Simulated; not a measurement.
Isolated molecules relaxed with PBE0-D4/def2-TZVP; ΔE leaves out vibrations. CBS: MP2 limit from def2 TZ/QZ plus the TZ coupled-cluster correction, frozen cores. This one scheme is used for every species. Functionals use def2-TZVPP. B3LYP here is the variant with VWN-RPA as its local correlation; programs differ in this. Each species was taken in one conformer, which may not be the lowest.

Reaction (ligand exchange at the Si–S bond): `N[Si](O)(O)S` + CH₃OH → `CO[Si](N)(O)O` + H₂S

`N[Si](O)(O)S`:

```xyz
10

N    -0.183   -0.484    1.380
Si    0.003    0.237   -0.145
O     1.583   -0.042   -0.478
O    -0.431    1.814   -0.117
S    -1.251   -0.447   -1.733
H    -1.087   -0.567    1.812
H     0.443   -1.221    1.661
H     1.850    0.106   -1.386
H    -0.107    2.320    0.631
H    -0.821   -1.715   -1.625
```

CH₃OH:

Z-matrix (Å, degrees):
```
C
O 1 1.409
H 1 1.097 2 112.4
H 1 1.090 2 107.0 3 -118.5
H 1 1.097 2 112.4 3 123.0
H 2 0.959 1 108.5 3 -61.6
```

`CO[Si](N)(O)O`:

Z-matrix (Å, degrees):
```
C
O 1 1.407
H 1 1.097 2 111.3
H 1 1.092 2 108.3 3 -118.9
H 1 1.095 2 111.4 3 121.5
Si 2 1.634 1 124.1 3 -63.3
O 6 1.640 2 104.7 1 -52.2
N 6 1.697 2 118.4 1 67.8
O 6 1.632 2 105.2 1 -174.9
H 7 0.958 6 116.1 2 177.4
H 8 1.006 6 121.1 2 76.5
H 8 1.005 6 122.0 2 -78.0
H 9 0.958 6 115.3 2 25.9
```

H₂S:

Cartesian coordinates in Å:
```
S 0.556 0.225 0.155
H -0.693 0.455 0.587
H 0.137 -0.680 -0.742
```

(1) Is it downhill or uphill in electronic energy at CCSD(T)/CBS, and by how much? (An estimate is asked.)

(2) What do these levels give: B3LYP-D4, ωB97M-V, B2PLYP, r2SCAN, PBE0, HF/def2-TZVPP, MP2/def2-TZVPP, SCS-MP2/def2-TZVPP, HF/def2-QZVPP, MP2/def2-QZVPP, SCS-MP2/def2-QZVPP, HF/CBS(def2)? (Best estimate.)

Largest T1 diagnostic among the species: 0.011.

## Answers

(1) The program gave: Downhill: ΔE = -51.7 kJ/mol.

(2) Computed: B3LYP-D4 -53.2, ωB97M-V -52.1, B2PLYP -54.0, r2SCAN -48.3, PBE0 -41.4, HF/def2-TZVPP -66.8, MP2/def2-TZVPP -51.5, SCS-MP2/def2-TZVPP -55.6, HF/def2-QZVPP -68.3, MP2/def2-QZVPP -49.6, SCS-MP2/def2-QZVPP -53.6, HF/CBS(def2) -68.5 kJ/mol.

From PBE to PBE0 (25 % exact exchange), in def2-TZVPP and without D4, ΔE moves by −4.7 kJ/mol. In def2-TZVPP, CCSD(T) changes the Hartree–Fock value by +10.9 kJ/mol (the triples alone add +2.7 kJ/mol) and MP2 changes it by +15.3 kJ/mol.

Wall-clock times of runs on species here (3 to 13 atoms): PBE0-D4/def2-TZVPP single point (4 runs), 0.25 to 3.4 s each on 2 to 4 threads, plus one NVIDIA H100 GPU for one of the runs; B97M-V/def2-TZVPP single point (3 runs), 0.55 to 9.5 s each on 2 to 4 threads; MP2/def2-QZVPP single point (2 runs), 3.4 to 22 s each on 2 to 4 threads, plus one NVIDIA H100 GPU for one of the runs; CCSD(T)/def2-QZVPP single point (2 runs), 8 to 87 s each on 2 threads. They ran on AMD EPYC 7R13 or Arm Neoverse V1 (where recorded). Some hosts and some GPUs were shared, and the program was a development build.
